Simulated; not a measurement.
## One elementary step

Start structure (ZnSiH$_{6}$O, closed shell), relaxed at PBE0-D4/def2-TZVP:

```xyz
9
angstrom
Zn -0.4008 -0.4314 -0.5430
Si 1.7033 -0.4851 0.4803
O -2.0261 -0.3224 -1.2791
H -1.5557 2.0213 0.8027
H -2.0151 1.6909 0.3115
H 1.8985 -1.7418 1.2554
H 1.8660 0.6571 1.4223
H 2.7990 -0.4017 -0.5251
H -2.2693 -0.9867 -1.9249
```

The step: ZnSiH₄O ([OH][Zn][SiH3]) + H₂ → ZnH₂O ([OH][ZnH]) + SiH₄; bonds formed: Zn1–H5, Si2–H4; bonds broken: Zn1–Si2, H4–H5. Program: an electronic-structure code. Basis: def2-TZVPP and def2-QZVPP. Cores are frozen in the correlated methods. The 3s and 3p shells of Cu and Zn are frozen; filled d shells are correlated. Extrapolation: Hartree–Fock as exp(−7.88 √X), correlation as X^−2.97. Energies below are by CCSD(T) at an estimated basis limit (MP2 extrapolated from triple and quadruple zeta, plus CCSD(T) − MP2 in triple zeta).

Task: What are the electronic barrier and the energy of the step, from the start structure to the end structure? (To be estimated.)

Result: By the calculation: Barrier 51.09 kcal/mol; step energy 0.48 kcal/mol (uphill); reverse barrier, their difference, 50.61 kcal/mol. Barrier and step energy count from the start structure, the reverse barrier from the end structure.

The saddle point: One imaginary mode of 1382i cm⁻¹.
| pair | start (Å) | saddle (Å) | end (Å) |
| --- | --- | --- | --- |
| Zn1–H5 | 2.80 | 1.70 | 1.52 |
| Si2–H4 | 4.12 | 1.96 | 1.50 |
| Zn1–Si2 | 2.34 | 2.61 | 3.46 |
| H4–H5 | 0.75 | 1.22 | 3.08 |

Zero-point energy (harmonic, PBE0-D4): ZPE is 30.79 kcal/mol at the start and 30.78 kcal/mol at the saddle, so the barrier goes from 51.09 to 51.08 kcal/mol.

No T1 diagnostic of these runs exceeds 0.018.

Labels in which every atom is bracketed show which atoms are joined, not bond orders.

For scale, one of the runs: CCSD(T)/def2-TZVPP, 221 basis functions, launched by `dft run in.yaml --threads 4 --pin off --events-out ev --progress --plain --max-ram 9574MiB`. Time: 86 s of wall clock on 4 CPU threads of an Arm Neoverse V1; the host was shared. Peak host memory: 3.3 GiB.
